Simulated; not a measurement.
Correlation energies from several functionals, in hartree. Species: Mn+ [Ar] 3d5 4s1; Lr2+ [Rn] 5f14 7s1; Pd [Kr] 4d10. Calculated with a radial shooting solver on a logarithmic mesh with Libxc functionals: non-relativistic Kohn-Sham, r2SCAN, spin-polarised, spherical densities, point nucleus; meta-GGA in the generalised Kohn-Sham scheme. Every spin shell is full or empty, so the densities are truly spherical. Functionals are evaluated on that one density, not self-consistently.

| functional | Mn+ | Lr2+ | Pd |
|---|---|---|---|
| PW92 | -1.9983 | -11.007 | -4.3437 |
| VWN5 | -2.0084 | -11.050 | -4.3628 |
| Wigner | -1.1270 | -5.4789 | -2.4569 |
| PBE | -1.0155 | -6.6332 | -2.4179 |
| LYP | -1.0400 | -5.6495 | -2.3166 |
| AM05 | -1.8337 | -10.431 | -4.0402 |
| TPSS | -1.0168 | -6.6281 | -2.4198 |
| r2SCAN | -1.0264 | -6.6983 | -2.4317 |

Run times: 3 timed runs behind this needed 0.26 to 0.51 s of wall time each, on one thread (processor not recorded).
